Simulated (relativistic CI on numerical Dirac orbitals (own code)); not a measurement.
**Line list: Electric-dipole lines, Sg97+**

These numbers are calculated, not measured: Dirac-Coulomb-Breit CI, orbitals from a KLI potential per configuration, model QED (radiative potential, 1s self-energy scaled to tabulated hydrogen-like ionisation energies), unscaled Slater integrals (own radial code, finite nucleus).

Configurations in the expansion (outside the closed core 1s2): 2s²2p⁵, 2s2p⁶, 2s²2p⁴3s, 2s²2p⁴3p, 2s²2p⁴3d, 2p⁶3s, 2p⁶3p, 2s2p⁵3s, 2p⁶3d, 2s2p⁵3p, 2s²2p⁴4s, 2s²2p⁴4p, 2s2p⁵3d, 2s²2p⁴4d, 2s²2p³3s², 2s²2p⁴4f. Levels of other configurations are missing.

```
λ vac (Å)                 Lower                   Upper   A (s⁻¹)  log gf  S velocity/length
   0.4444     2s²2p⁵ ²P°3/2 [1]     2s²2p⁴3d ²D3/2 [89]  9.26e+15    0.04               0.99
   0.4446     2s²2p⁵ ²P°3/2 [1]     2s²2p⁴3d ²F5/2 [88]  6.59e+15    0.07               0.99
   0.4656     2s²2p⁵ ²P°3/2 [1]     2s²2p⁴4d ²D5/2 [61]  2.93e+15   -0.24               0.99
   0.6117     2s²2p⁵ ²P°3/2 [1]     2s²2p⁴3d ²D5/2 [25]  4.04e+15    0.13               1.00
   0.6117     2s²2p⁵ ²P°1/2 [2]    2s²2p⁴3d ²P1/2 [100]  1.30e+16    0.16               0.99
   0.6118     2s²2p⁵ ²P°1/2 [2]     2s²2p⁴3d ²D3/2 [99]  1.19e+16    0.43               0.99
   0.6121       2s2p⁶ ²S1/2 [3]    2s2p⁵3d ²P°3/2 [119]  9.08e+15    0.31               0.99
   0.6138     2s²2p⁵ ²P°3/2 [1]     2s²2p⁴3d ²P3/2 [24]  8.94e+15    0.31               0.99
   0.6139     2s²2p⁵ ²P°3/2 [1]     2s²2p⁴3d ²D5/2 [23]  8.11e+15    0.44               1.00
   0.6154       2s2p⁶ ²S1/2 [3]    2s2p⁵3d ²P°1/2 [116]  1.28e+16    0.16               0.99
   0.6165       2s2p⁶ ²S1/2 [3]    2s2p⁵3d ²D°3/2 [115]  3.98e+15   -0.04               0.99
   1.3925    2s²2p⁴3s ⁴P5/2 [4]     2s2p⁵3s ⁴P°5/2 [40]  4.51e+14   -0.10               1.02
   1.7321  2s²2p⁴3p ⁴D°7/2 [10]     2s²2p⁴4d ⁴F9/2 [58]  6.33e+14    0.45               0.99
   1.7324  2s²2p⁴3p ²D°5/2 [11]     2s²2p⁴4d ²F7/2 [59]  4.90e+14    0.25               0.99
   1.7358  2s²2p⁴3p ²P°3/2 [14]     2s²2p⁴4d ²D5/2 [68]  5.63e+14    0.18               0.99
   1.7781   2s²2p⁴3d ²F7/2 [15]    2s²2p⁴4f ²G°9/2 [63]  1.28e+15    0.78               1.00
   1.7787   2s²2p⁴3d ²D3/2 [19]    2s²2p⁴4f ²F°5/2 [74]  1.22e+15    0.54               1.00
   1.7788   2s²2p⁴3d ⁴D3/2 [17]    2s²2p⁴4f ²F°5/2 [65]  7.11e+14    0.31               1.00
   1.7788   2s²2p⁴3d ⁴D5/2 [16]    2s²2p⁴4f ²G°7/2 [64]  9.76e+14    0.57               1.00
   1.8751   2s²2p⁴3d ²G9/2 [91]  2s²2p⁴4f ²H°11/2 [170]  1.29e+15    0.91               1.00
   1.8776   2s²2p⁴3d ⁴F9/2 [20]   2s²2p⁴4f ⁴G°11/2 [69]  1.29e+15    0.91               1.00
   1.8777   2s²2p⁴3d ²F7/2 [21]    2s²2p⁴4f ²G°9/2 [70]  1.12e+15    0.77               1.00
   1.8829   2s²2p⁴3d ²D5/2 [25]    2s²2p⁴4f ²F°7/2 [75]  1.26e+15    0.73               1.00
   1.8937   2s²2p⁴3d ²D5/2 [23]    2s²2p⁴4f ²F°7/2 [71]  9.62e+14    0.62               1.00
   1.8937   2s²2p⁴3d ²P3/2 [24]    2s²2p⁴4f ²D°5/2 [73]  8.39e+14    0.43               1.00
   4.7820    2s²2p⁴3s ²S1/2 [6]    2s²2p⁴3p ²P°3/2 [14]  6.70e+13   -0.04               1.01
   4.8112    2s²2p⁴3s ⁴P5/2 [4]    2s²2p⁴3p ²D°5/2 [11]  3.96e+13   -0.08               1.00
   4.8139    2s²2p⁴3s ⁴P5/2 [4]    2s²2p⁴3p ⁴D°7/2 [10]  7.47e+13    0.32               1.03
   4.8489   2s²2p⁴3p ²D°5/2 [7]     2s²2p⁴3d ²F7/2 [15]  5.32e+13    0.18               1.05
   11.771   2s²2p⁴4s ⁴P5/2 [30]    2s²2p⁴4p ⁴D°7/2 [48]  1.77e+13    0.47               1.03
```

Terms are leading LS components. Brackets give the number of a level in order of energy, since labels repeat. The list gives strong lines, with weight on those to low levels, among the lowest 175 of 205 levels, so that lines to higher ones, which can be the strongest, are missing. Levels whose partners in the same complex of configurations lie outside the list can be far off, and so can their lines. Rates are taken at the computed energies, electric ones in the length gauge. A velocity-to-length ratio far from 1 marks an uncertain rate.

At this charge energies of transitions that change n are usually good to better than 1 %, and those within a shell (Δn = 0) to a few per cent.

LS names give the leading component of a level, which can be under half, so a name can repeat, a term be missing and a line seem to break the LS rules.

The calculation behind this needed 1.1 s of wall time on one thread (processor not recorded).
